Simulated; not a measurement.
Reaction (substitution at a C–Si bond): `C=[C]([AlH2])[SiH2]S` + NH₃ → `C=[C](N)[AlH2]` + `[SiH3]S`

Computed with an electronic-structure code on PBE0-D4/def2-TZVP structures; ΔE is electronic, products minus reactants. CCSD(T)/CBS is the MP2 limit (def2-TZVPP, def2-QZVPP) plus CCSD(T) − MP2 in def2-TZVPP, frozen cores. This one scheme is used for every species. DFT in def2-TZVPP. One conformer a species, not always the lowest. Close contacts that the SMILES don't draw, and that count in the energies: S···Al 2.57 Å in `C=[C]([AlH2])[SiH2]S`.

```
  level  ΔE (kJ/mol)
   BLYP         50.3
r2SCAN0         72.8
```

(1) What does CCSD(T)/CBS give? (Estimate.)

(2) What do rigid-rotor, harmonic-oscillator terms from PBE0-D4/def2-TZVP frequencies (298.15 K, 1 bar) make of the CCSD(T)/CBS value? (An estimate is asked.)

Largest T1 diagnostic among the species: 0.012.

Answers

(1) The calculation gave: +80.6 kJ/mol. The listed levels differ from it by -30.3, -7.8 kJ/mol.

(2) Computed: ΔZPE = -4.3 kJ/mol, ΔH = +74.7 kJ/mol, ΔS = 31 J/(mol·K), ΔG = +65.5 kJ/mol.

In def2-TZVPP, CCSD(T) changes the Hartree–Fock value by +31.3 kJ/mol (the triples alone add +4.8 kJ/mol) and MP2 changes it by +35.7 kJ/mol. Leaving LDA and LC-ωPBE aside and taking each functional with its dispersion term where it has one, the values, not all of them listed here, spread over 15.1 kJ/mol, from CAM-B3LYP-D4 to PBE-QIDH. From BLYP to BHLYP (50 % exact exchange), in def2-TZVPP and without D4, ΔE moves by +5.2 kJ/mol.

CCSD(T)/CBS has its own doubt, a few kJ/mol and more with outer-core shells, so smaller differences from it don't rank the levels.

Wall-clock times of runs on species here (4 to 12 atoms): CAM-B3LYP-D4/def2-TZVPP single point (4 runs), 0.56 to 4.6 s each; B3LYP-D4/def2-TZVPP single point (4 runs), 0.83 to 6 s each; PBE0-D4/def2-TZVP relaxation (4 runs), 2.4 to 33 s each; PBE0-D4/def2-TZVP vibrational analysis (4 runs), 7.5 s to 3.7 min each. They ran on 2 to 4 threads of various AMD EPYC and Arm Neoverse processors (where recorded). Some hosts were shared, so the times are rough. The program was a development build.
